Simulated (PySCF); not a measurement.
Isomers of C3H12NPSi3, one GFN2-xTB conformer each. Single-point energies are computed at PBE0/pcSseg-1 (PySCF, gas phase, no added dispersion term), electronic only.

Problem. Rank them by PBE0/pcSseg-1 energy, lowest first (kcal/mol).
A. `[CH3:1][C:2]#[C:3][SiH2:4][N:5]([SiH3:6])[SiH2:7][PH2:8]` with C3–Si4–N5–Si6 118°, Si4–N5–Si7–P8 100°, N5–Si7–P8–H -159° and -66°
B. `[CH2:1]=[CH:2][SiH2:3][P:4]([SiH3:5])[SiH2:6][N:7]=[CH2:8]` with C1–C2–Si3–P4 130°, C2–Si3–P4–Si5 -70°, Si3–P4–Si6–N7 154°, P4–Si6–N7–C8 104°

Solution. A (0.0), B (15.8).

As drawn, the lower has a C≡C bond, which the higher lacks; the higher has a C=N bond and a C=C bond outside aromatic rings, which the lower lacks. GFN2-xTB itself gives, in the same order: 0.0, 33.5. Both levels put the same isomer lowest.

Problem. Which frontier levels, dipoles and rotational constants go with these structures?

Solution. 
```json
{"SMILES": "CC#C[SiH2]N([SiH3])[SiH2]P", "HOMO (eV, PBE0/pcSseg-1)": "-7.09", "LUMO (eV)": "-0.49", "dipole (D)": "2.01", "A, B, C (MHz)": "1087, 705.1, 503.7"}
{"SMILES": "C=C[SiH2]P([SiH3])[SiH2]N=C", "HOMO (eV, PBE0/pcSseg-1)": "-6.97", "LUMO (eV)": "-1.14", "dipole (D)": "0.68", "A, B, C (MHz)": "2007, 517.8, 443.7"}
```

Problem. As an exercise, what shares would exp(−E/RT) give at 2000 K from these electronic energies alone (no entropy, no degeneracies)?

Solution. RT = 3.974 kcal/mol: CC#C[SiH2]N([SiH3])[SiH2]P 98.1 %, C=C[SiH2]P([SiH3])[SiH2]N=C 1.9 %.

Cost: of two timed runs behind this (PBE0/pcSseg-1 NMR shielding; inputs of 20 atoms), the shorter needed 48 s of wall time and the longer 52 s, on one thread of Arm Neoverse V2 (where recorded). Some hosts were shared with other jobs, which can slow a run.
